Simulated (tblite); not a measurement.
Species: C3H11NO2Si2.
Z-matrix (Å and degrees, GFN2-xTB geometry), rows numbered from 1:
```
C 
N   1  1.4413
Si  2  1.7184  1  120.62
C   2  1.4466  1  113.50  3   157.55
Si  4  1.9198  2  116.43  1   -65.39
O   5  1.6711  4  107.57  2   -48.53
C   6  1.3074  5  127.10  4    87.70
O   7  1.1951  6  125.94  5     4.99
H   1  1.0878  2  109.27  3    33.10
H   1  1.0960  2  112.20  3   -86.96
H   1  1.0938  2  109.73  3   152.25
H   3  1.4632  2  104.54  1  -165.71
H   3  1.4621  2  104.82  1   -46.35
H   3  1.4735  2  117.24  1    74.09
H   4  1.0979  2  108.45  1    57.81
H   4  1.0926  2  107.54  1   172.58
H   5  1.4566  4  112.23  2  -155.97
H   5  1.4581  4  113.23  2    74.04
H   7  1.1051  6  110.84  5  -175.98
```

Level: GFN2-xTB in tblite, geometry and Hessian alike; calculated harmonic values, unscaled, isolated species. Errors from tens to a few hundred cm⁻¹ against measured bands are possible. Modes of hydrogen on silicon can be 10 to 20 % off. One conformer, not necessarily the lowest.

Harmonic wavenumbers (cm⁻¹): 46.7, 70.8, 85.7, 113.6, 118.5, 142.2, 180.0, 225.8, 263.6, 291.8, 365.8, 382.4, 486.2, 559.3, 579.6, 614.2, 626.0, 680.4, 723.9, 738.9, 742.3, 753.4, 766.9, 811.1, 823.2, 836.3, 941.9, 1043.8, 1106.3, 1127.5, 1199.7, 1211.0, 1274.3, 1316.9, 1361.3, 1426.8, 1460.1, 1485.6, 1497.3, 1773.8, 2161.6, 2257.0, 2269.3, 2308.1, 2332.6, 2803.6, 2882.2, 2914.9, 2950.9, 2956.3, 3026.9.

A = 1770, B = 1097, C = 934.8 MHz; mass 149.033 u (most abundant isotopes); point group C1, symmetry number 1.

**Question.** What is the zero-point energy?

**Answer.** ½Σν̃ = 29559 cm⁻¹ = 84.51 kcal/mol.

**Question.** What is S at 500 K and 1 bar for an ideal gas of classical rigid rotors and harmonic oscillators?

**Answer.** Translation 43.50, rotation 31.10, vibration 59.88: S = 134.5 cal/(mol K).

**Question.** And Cp and H(500 K) − H(0)?

**Answer.** Cp = 61.90 cal/(mol K), of which vibrations give 53.95 (their classical limit is 51 R = 101.3); H(500 K) − H(0) = 18.88 kcal/mol without the zero-point energy, 14.90 from vibrations.

**Question.** Which modes carry the vibrational entropy at 500 K?

**Answer.** 46.7 cm⁻¹: 5.98; 70.8 cm⁻¹: 5.15; 85.7 cm⁻¹: 4.77; 113.6 cm⁻¹: 4.22; 118.5 cm⁻¹: 4.13; 142.2 cm⁻¹: 3.78 cal/(mol K); the other 45 give 31.85 together.

**Question.** Blend soft modes into free rotors: weight 1/[1 + (100 cm⁻¹/ν̃)⁴] for the oscillator and the rest for a rotor with moment μB/(μ + B), μ = h/(8π²ν), B = 10⁻⁴⁴ kg m². What vibrational entropy results?

**Answer.** 55.26 cal/(mol K) in place of 59.88, which changes −T·S at 500 K by +2.31 kcal/mol.

**Question.** What must be added to the electronic energy to get the Gibbs energy at 500 K and 1 bar?

**Answer.** ZPE + [H(500 K) − H(0)] − T·S = 84.51 + 18.88 − 67.24 = 36.15 kcal/mol.

Hindered rotation and anharmonicity are outside this model. Other conformers, if any are populated, would add a mixing term that is left out. The structure is chiral; the term R ln 2 for an equal mix with its mirror image is left out.

Hardware: one thread, Intel Xeon at 2.50 GHz (x86_64), shared host with 64 logical CPUs at a one-minute load of 62. Cost: 2.6 s of wall time. This covers the Hessian and the dipole derivatives.
